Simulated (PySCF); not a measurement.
# From a computed spectrum to the compound

A species of 13 atoms with charge 0 has these harmonic modes (PBE0, small Gaussian bases with core potentials, PySCF 2.14.0):

| cm⁻¹ | km/mol | symmetry |
| --- | --- | --- |
| 61 | 5.1 | a2 |
| 62 | 0.0 | a1 |
| 64 | 0.3 | e |
| 64 | 0.3 | e |
| 75 | 0.1 | e |
| 75 | 0.1 | e |
| 233 | 4.3 | a2 |
| 264 | 14.2 | e |
| 264 | 14.2 | e |
| 268 | 9.7 | a2 |
| 284 | 3.1 | e |
| 284 | 3.1 | e |
| 301 | 0.0 | a1 |
| 330 | 129.3 | e |
| 330 | 129.3 | e |
| 832 | 121.4 | e |
| 832 | 121.4 | e |
| 848 | 0.0 | a1 |
| 1088 | 0.2 | e |
| 1088 | 0.2 | e |
| 1088 | 0.0 | a2 |
| 1347 | 4.1 | e |
| 1347 | 4.1 | e |
| 1349 | 143.0 | a2 |
| 1442 | 246.5 | e |
| 1442 | 246.5 | e |
| 1448 | 0.0 | a1 |
| 1655 | 27.0 | e |
| 1655 | 27.0 | e |
| 1678 | 1015.9 | a2 |
| 3078 | 105.5 | e |
| 3078 | 105.5 | e |
| 3079 | 0.0 | a1 |

Which species is it, and in which structure?

Dy(HCOO)3 (singlet in the valence; each metal's 4f electrons, 9 of them, lie in its core potential, out of spins and levels):
```xyz
13

Dy    0.0000    0.0000    0.0000
O     2.0522    0.2417    1.0710
O     2.0522   -0.2417   -1.0710
C     2.6710    0.0000    0.0000
H     3.7809    0.0000    0.0000
O    -1.2354    1.6564    1.0710
O    -0.8168    1.8981   -1.0710
C    -1.3355    2.3132    0.0000
H    -1.8905    3.2744    0.0000
O    -0.8168   -1.8981    1.0710
O    -1.2354   -1.6564   -1.0710
C    -1.3355   -2.3132    0.0000
H    -1.8905   -3.2744    0.0000
```
Ideal gas at 298.15 K and 1 bar: S = 474.3 J/(mol K), Cp = 161.1 J/(mol K), H − H(0 K) = 33.8 kJ/mol (rigid rotor, harmonic modes, spin degeneracy alone, that of the 4f electrons in the core included). An lcecp potential fixes the number of 4f electrons, so in runs with it no electron can move into or out of that shell.
 This is one of several that fit.

Time and hardware: the PySCF run behind this (13 atoms in its input) took 83 s of wall time on 4 threads of AMD EPYC 9R45 (Zen 5). The host was shared with other jobs.
